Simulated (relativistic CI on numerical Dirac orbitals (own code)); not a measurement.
**Electric-dipole lines of Mc⁴⁵⁺**

These numbers are calculated, not measured: Dirac-Coulomb-Breit CI, KLI orbitals optimised for each configuration, model QED, unscaled Slater integrals (own radial code, finite nucleus).

Configurations in the expansion (outside the closed core [Kr] 4d10 4f14): 5s2 5p6 5d2, 5s2 5p6 5d 5f, 5s2 5p5 5d3, 5s2 5p6 5d 5g, 5s2 5p6 5d 6s, 5s2 5p5 5d2 5f, 5s 5p6 5d3, 5s2 5p6 5f 6s, 5s2 5p5 5d2 5g, 5s2 5p6 5d 6p, 5s 5p6 5d2 5f, 5s2 5p6 5f 5g, 5s2 5p6 5d 6d, 5s2 5p5 5d2 6s, 5s 5p6 5d2 5g, 5s2 5p6 5d 6f, 5s2 5p5 5d2 6p, 5s2 5p6 5d 7s, 5s2 5p6 5d 6g, 5s2 5p6 5d 7p, 5s 5p6 5d 5f 6s, 5s2 5p6 5f2, 5s2 5p5 5f3, 5s2 5p6 5g2, 5s2 5p5 5f 5g2, 5s2 5p6 6s2, 5s2 5p5 5f 6s2, 5p6 5d4, 5p5 5d5, 5p5 5d4 5f, 5s2 5p6 5g 6s, 5s2 5p5 5f 5g 6s. Double excitations out of closed p, d and f shells are left out; levels of such configurations are missing from the list, as are those of other unlisted configurations, and high levels can miss mixing partners. These lack a partner that the ground configuration has and come out too high: 5s2 5p5 5d2 5g, 5s 5p6 5d2 5f, 5s2 5p5 5d2 6s, 5s 5p6 5d2 5g, 5s2 5p5 5d2 6p.

| λ vac (Å) | Lower | Upper | A (s⁻¹) | gf | Branching (%) |
| --- | --- | --- | --- | --- | --- |
| 22.471 | 5s2 5p6 5d2 3F_2 [1] | 5s2 5p5 5d2 6s 3G°_3 [354] | 6.73e+12 | 3.56e+00 | 99.7 |
| 24.298 | 5s2 5p6 5d2 3F_2 [1] | 5s2 5p5 5d3 3D°_1 [212] | 1.44e+13 | 3.83e+00 | 70.0 |
| 24.524 | 5s2 5p6 5d2 1G_4 [6] | 5s2 5p5 5d3 1F°_3 [380] | 1.08e+13 | 6.82e+00 | 69.1 |
| 24.561 | 5s2 5p6 5d2 1G_4 [6] | 5s2 5p5 5d3 1G°_4 [375] | 1.37e+13 | 1.11e+01 | 77.5 |
| 24.631 | 5s2 5p6 5d2 3F_3 [3] | 5s2 5p5 5d3 3D°_2 [346] | 9.73e+12 | 4.43e+00 | 87.8 |
| 25.029 | 5s2 5p6 5d2 3F_2 [1] | 5s2 5p5 5d3 3F°_2 [166] | 9.40e+12 | 4.41e+00 | 99.9 |
| 41.890 | 5s2 5p6 5d2 3F_2 [1] | 5s2 5p5 5d3 3G°_3 [68] | 3.12e+12 | 5.74e+00 | 84.0 |
| 42.289 | 5s2 5p6 5d2 3F_2 [1] | 5s2 5p6 5d 5f 3G°_3 [63] | 3.19e+12 | 6.00e+00 | 88.7 |
| 42.920 | 5s2 5p6 5d2 3F_3 [3] | 5s2 5p6 5d 5f 3F°_3 [88] | 2.27e+12 | 4.39e+00 | 44.7 |
| 42.936 | 5s2 5p6 5d2 3F_3 [3] | 5s2 5p6 5d 5f 3G°_4 [87] | 3.56e+12 | 8.86e+00 | 67.7 |
| 43.247 | 5s2 5p5 5d3 3H°_6 [23] | 5s2 5p5 5d2 5f 3I_7 [236] | 3.73e+12 | 1.57e+01 | 91.8 |
| 43.252 | 5s2 5p6 5d2 1G_4 [6] | 5s2 5p6 5d 5f 1H°_5 [92] | 4.75e+12 | 1.47e+01 | 98.6 |
| 43.427 | 5s2 5p5 5d3 3F°_3 [13] | 5s2 5p5 5d2 5f 3G_4 [137] | 3.93e+12 | 9.99e+00 | 96.5 |
| 43.441 | 5s2 5p6 5d2 3P_2 [4] | 5s2 5p6 5d 5f 3F°_3 [88] | 2.69e+12 | 5.32e+00 | 52.9 |
| 44.178 | 5s2 5p6 5d2 3F_2 [1] | 5s2 5p6 5d 5f 3F°_2 [52] | 3.04e+12 | 4.45e+00 | 99.6 |
| 48.324 | 5s2 5p6 5d2 1D_2 [8] | 5s2 5p6 5d 5f 1F°_3 [100] | 3.46e+12 | 8.47e+00 | 89.9 |
| 48.341 | 5s2 5p6 5d2 3F_4 [7] | 5s2 5p6 5d 5f 3G°_5 [97] | 3.28e+12 | 1.26e+01 | 95.7 |
| 48.363 | 5s2 5p6 5d2 3F_4 [7] | 5s2 5p5 5d3 3F°_4 [96] | 3.79e+12 | 1.20e+01 | 99.5 |
| 48.937 | 5s2 5p6 5d2 3F_4 [7] | 5s2 5p5 5d3 3D°_3 [95] | 2.66e+12 | 6.68e+00 | 93.9 |
| 49.532 | 5s2 5p6 5d2 1G_4 [6] | 5s2 5p5 5d3 1G°_4 [74] | 2.25e+12 | 7.43e+00 | 77.2 |

Terms are leading LS components. Brackets give the number of a level in order of energy, since labels repeat. The list gives strong lines, with weight on those to low levels, without lines whose two gauges differ by over a factor of 2.5, among the lowest 400 of 6094 levels, so that lines to higher ones, which can be the strongest, are missing. Levels whose partners in the same complex of configurations lie outside the list can be far off, and so can their lines. Rates are taken at the computed energies, electric ones in the length gauge.

At this charge energies of transitions that change n are usually good to better than 1 %, and those within a shell (Δn = 0) to a few per cent.

LS names give the leading component of a level, which can be under half, so a name can repeat, a term be missing and a line seem to break the LS rules.

Time and hardware: the run behind this took 5.1 s (wall time) on one thread of AMD EPYC 9R45 (Zen 5). The host was shared, so the time is rough.
